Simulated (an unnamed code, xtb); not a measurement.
Species: pyrazole, C3H4N2, charge 0, multiplicity 1. SMILES: c1cn[nH]c1

Atoms: C1, C2, N3, N4, C5, H6, H7, H8, H9. Bonds: C1-C2, C1-C5, C1-H6, C2-N3, C2-H7, N3-N4, N4-C5, N4-H8, C5-H9.

Optimised bond lengths (Å) and angles (degrees) at several levels: GFN2-xTB with xtb; r2SCAN/def2-TZVP with the unnamed code; wB97X-V/def2-TZVP with the unnamed code.

| coordinate | GFN2-xTB | r2SCAN/def2-TZVP | wB97X-V/def2-TZVP |
|---|---|---|---|
| C1-C2 | 1.403 | 1.408 | 1.412 |
| C1-C5 | 1.374 | 1.378 | 1.374 |
| C1-H6 | 1.070 | 1.077 | 1.079 |
| C2-N3 | 1.317 | 1.331 | 1.324 |
| C2-H7 | 1.072 | 1.080 | 1.081 |
| N3-N4 | 1.329 | 1.343 | 1.338 |
| N4-C5 | 1.349 | 1.353 | 1.351 |
| N4-H8 | 1.007 | 1.006 | 1.006 |
| C2-C1-C5 | 104.5 | 104.5 | 104.3 |
| C2-C1-H6 | 127.6 | 128.4 | 128.3 |
| C5-C1-H6 | 127.9 | 127.1 | 127.4 |
| C1-C2-N3 | 111.1 | 112.0 | 111.8 |
| C1-C2-H7 | 128.5 | 128.7 | 128.6 |
